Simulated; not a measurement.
Gas-phase electronic energies from the program, PBE0-D4/def2-TZVP geometries. CCSD(T)/CBS adds triple-zeta CCSD(T) − MP2 to the extrapolated MP2 energy (def2 sets, frozen cores). Functionals use def2-TZVPP. B3LYP here is the variant with VWN-RPA as its local correlation; programs differ in this. HSE06 is defined as in plane-wave codes. One conformer a species, not always the lowest.

`FCOB[SiH3]` + `FBN[SiH3]` → `FBN([SiH3])[SiH3]` + `BOCF`  (cleavage of the Si–B bond)

`FCOB[SiH3]`:

Z-matrix (Å, degrees):
```
C
O 1 1.391
F 1 1.366 2 109.6
H 1 1.091 2 107.9 3 -117.7
H 1 1.094 2 111.3 3 119.1
B 2 1.356 1 121.8 3 -70.4
Si 6 2.034 2 126.5 1 -1.4
H 6 1.200 2 114.0 1 177.7
H 7 1.490 6 108.0 2 107.5
H 7 1.490 6 115.5 2 -13.7
H 7 1.489 6 109.1 2 -135.7
```

`FBN[SiH3]`:

```xyz
9

F     0.904    1.297   -1.380
B     0.885   -0.038   -1.281
N     0.174   -0.613   -0.222
Si   -0.711    0.246    1.018
H     1.474   -0.681   -2.100
H     0.178   -1.620   -0.173
H     0.187    1.134    1.796
H    -1.801    1.060    0.427
H    -1.290   -0.787    1.914
```

`FBN([SiH3])[SiH3]`:

```xyz
12

F     2.247    0.633   -1.098
B     1.659    0.193    0.021
N     0.261    0.023    0.025
Si   -0.586   -0.547    1.446
Si   -0.652    0.393   -1.432
H     2.356   -0.034    0.967
H    -1.317   -1.801    1.130
H    -1.574    0.470    1.889
H     0.406   -0.793    2.519
H    -0.500    1.820   -1.804
H    -2.075    0.115   -1.106
H    -0.225   -0.472   -2.558
```

`BOCF`:

```xyz
8

B    -0.312    1.275    0.322
O    -0.620   -0.037    0.402
C     0.205   -1.006   -0.153
F    -0.337   -1.422   -1.333
H     0.717    1.613   -0.196
H    -1.095    2.042    0.793
H     1.203   -0.604   -0.360
H     0.239   -1.861    0.525
```

**Question.** Is it downhill or uphill in electronic energy at CCSD(T)/CBS, and by how much? (Estimate.)

**Answer.** Computed: Downhill: ΔE = -72.4 kJ/mol.

**Question.** What do these levels give: ωB97M-V, PBE-QIDH, BLYP, B3LYP, r2SCAN0, HSE06, RPA@PBE/def2-TZVPP, MP2/def2-TZVPP, CCSD(T)/def2-TZVPP, HF/def2-QZVPP, MP2/CBS(def2), CCSD/CBS(def2)? (Best estimate.)

**Answer.** Computed: ωB97M-V -71.8, PBE-QIDH -70.4, BLYP -58.1, B3LYP -63.7, r2SCAN0 -66.8, HSE06 -57.3, RPA@PBE/def2-TZVPP -71.7, MP2/def2-TZVPP -81.5, CCSD(T)/def2-TZVPP -71.7, HF/def2-QZVPP -82.6, MP2/CBS(def2) -82.1, CCSD/CBS(def2) -73.0 kJ/mol.

Largest T1 diagnostic among the species: 0.014.

At CCSD(T), def2-SVP lies +8.8 kJ/mol from the extrapolated value and def2-TZVPP +0.7 kJ/mol. The D4 term adds −4.6 kJ/mol with B3LYP and −2.4 kJ/mol with PBE0; it sums over pairs of atoms, weighted by their polarisabilities, and B3LYP, whose exchange is more repulsive, gets the larger term.

Wall-clock times of runs on species here (8 to 12 atoms): PBE0-D4/def2-TZVPP single point (4 runs), 1.6 to 3.1 s each; CCSD(T)/def2-SVP single point (4 runs), 1.8 to 7 s each; wB97M-V/def2-TZVPP single point (4 runs), 6 to 10 s each; MP2/def2-QZVPP single point (4 runs), 12 to 24 s each; CCSD(T)/def2-TZVPP single point (4 runs), 27 s to 2.2 min each; PBE0-D4/def2-TZVP vibrational analysis (4 runs), 58 s to 2.7 min each. They ran on 2 to 4 threads of various AMD EPYC, Arm Neoverse and Intel Xeon processors (where recorded). Some hosts were shared with other jobs. The program was a development build.
